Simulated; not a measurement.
All-electron atom: Pu+ in [Rn] 5f6 7s1 (the NIST ground configuration).

Method: Dirac Kohn-Sham, PBE, spin-unpolarised, spherical densities, finite nucleus; open shells are shared between the two j in proportion to 2j + 1; Fermi nuclear charge, rms radius 5.8948 fm; computed with a radial shooting solver on a logarithmic mesh with Libxc functionals.

Energy parts (hartree):
| part | energy |
|---|---|
| total | -29669.4220 |
| kinetic | 36705.4553 |
| electron-nucleus | -76897.6523 |
| Hartree | 11020.7648 |
| exchange-correlation | -497.9897 |

Orbitals (lengths in bohr, moments of r in powers of bohr):
orbital     occ.  eigenvalue (hartree)      <r>
1s1/2          2             -4478.826  0.01323
2s1/2          2             -843.5383  0.05470
2p1/2          2             -814.9947  0.04413
2p3/2          4             -658.4127  0.05463
3s1/2          2             -214.5351   0.1425
3p1/2          2             -201.3155   0.1336
3p3/2          4             -165.0344   0.1525
3d3/2          4             -143.8866   0.1313
3d5/2          6             -136.6116   0.1369
4s1/2          2             -55.46010   0.3092
4p1/2          2             -49.41834   0.3070
4p3/2          4             -39.85715   0.3439
4d3/2          4             -30.18585   0.3398
4d5/2          6             -28.43867   0.3508
4f5/2          6             -15.71555   0.3379
4f7/2          8             -15.25173   0.3433
5s1/2          2             -12.53647   0.6403
5p1/2          2             -10.14523   0.6642
5p3/2          4              -7.82505   0.7436
5d3/2          4              -4.30744   0.8282
5d5/2          6              -3.96238   0.8564
6s1/2          2              -2.01487    1.421
6p1/2          2              -1.32662    1.593
6p3/2          4              -0.96402    1.849
7s1/2          1              -0.32797    3.779
5f5/2    2.57143              -0.31597    1.388
5f7/2    3.42857              -0.27845    1.446

The highest occupied level is 5f7/2 at -7.577 eV. For comparison, the ionisation energy in NIST's Atomic Spectra Database is 11.5 eV (semi-empirical). In exact Kohn-Sham theory the highest level is minus the ionisation energy, but local and semilocal functionals leave it too shallow, through self-interaction and a potential that decays too fast; potentials with the right tail come closer. Summed over all electrons, <r^2> = 74.35 bohr^2, which gives a Langevin (diamagnetic) susceptibility term of -58.9 x 10^-6 cm^3/mol. The density falls to 0.001 e/bohr^3 at r = 4.59 bohr.

Beside tabulated values, note that spin-unpolarised runs miss the spin-polarisation part of the exchange energy of open shells.

Timing: the run behind this took 0.15 s (wall time) on one thread (processor not recorded).
